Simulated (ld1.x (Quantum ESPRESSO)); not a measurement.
# Logarithmic derivatives: Cm (Z = 96), TM

- Element: curium
- Generator: ld1.x (Quantum ESPRESSO) 7.5
- Type: norm-conserving Troullier–Martins (Kleinman–Bylander form)
- Functional: PBEsol
- Relativity: scalar-relativistic
- Frozen core: [Xe] 4f14 5d10 6s2
- Valence charge: 16
- Reference configuration: 5f7 6p6 6d1 7s0 7p0 (charge +2)
- Partial waves: 7s (bound, empty): rc 2.60 bohr; 6p (bound): rc 1.80 bohr; 5f (bound): rc 1.15 bohr; 6d (bound): rc 2.45 bohr
- Local potential: the d channel
- Core correction: none

The phase is arctan(r·u′/u) with u = r·R(r), unwrapped; energies in Ry, scanned from -5 to 5 Ry. A pole is an energy at which the radial function vanishes at the test radius. The pseudo phase is shifted by a multiple of π to meet the all-electron one at the reference energy, and phase errors are pseudo minus all-electron; the curves can meet again beyond the range given. Levels narrower than the energy grid can be missing from the lists of poles.

**Question.** For each channel, where are the poles, and over which energies does the pseudopotential scatter like the atom?

**Answer.**

| channel | radius (bohr) | reference energy (Ry) | poles, all-electron | poles, pseudo | unbroken range about the reference energy with phases within 0.05 rad | phase error 1 Ry above the reference energy (rad) |
| --- | --- | --- | --- | --- | --- | --- |
| s | 2.83 | -1.16 | 1.76 | -1.31, 1.84 | -1.3 to -0.8 | +0.048 |
| p | 2.83 | -2.93 | -2.67, 3.87 | -2.67, 3.22 | below -0.2 | -0.002 |
| d | 2.83 | -1.07 | 0.00 | -0.01 | below 2.0 | -0.002 |
| f | 2.83 | -1.52 | -1.44, 3.33 | -1.44, 4.01 | below 0.1 | +0.011 |

Note: ghost state, extra bound levels that the all-electron valence spectrum of the same l lacks: s at -17.9 eV. A true bound ghost makes a file unfit for plane-wave use.

Phases in the d channel:

```csv
E (Ry),all-electron,pseudo
-5.00,1.386,1.385
-4.74,1.378,1.378
-4.48,1.370,1.370
-4.22,1.361,1.360
-3.96,1.350,1.349
-3.70,1.337,1.337
-3.44,1.321,1.321
-3.18,1.303,1.302
-2.92,1.278,1.278
-2.66,1.247,1.246
-2.40,1.202,1.202
-2.14,1.135,1.135
-1.88,1.022,1.021
-1.62,0.792,0.791
-1.36,0.222,0.221
-1.10,-0.700,-0.700
-0.84,-1.182,-1.182
-0.58,-1.384,-1.384
-0.32,-1.490,-1.491
-0.06,-1.558,-1.560
0.20,-1.608,-1.611
0.46,-1.649,-1.653
0.72,-1.686,-1.692
0.98,-1.723,-1.731
1.24,-1.763,-1.775
1.50,-1.809,-1.828
1.76,-1.867,-1.898
2.02,-1.948,-2.001
2.28,-2.071,-2.176
2.54,-2.284,-2.514
2.80,-2.692,-3.155
3.06,-3.347,-3.811
3.32,-3.893,-4.163
3.58,-4.184,-4.341
3.84,-4.341,-4.444
4.10,-4.436,-4.511
4.36,-4.499,-4.559
4.62,-4.545,-4.594
4.88,-4.579,-4.622
```

The run behind this took 12 s of wall time on one thread (processor not recorded).
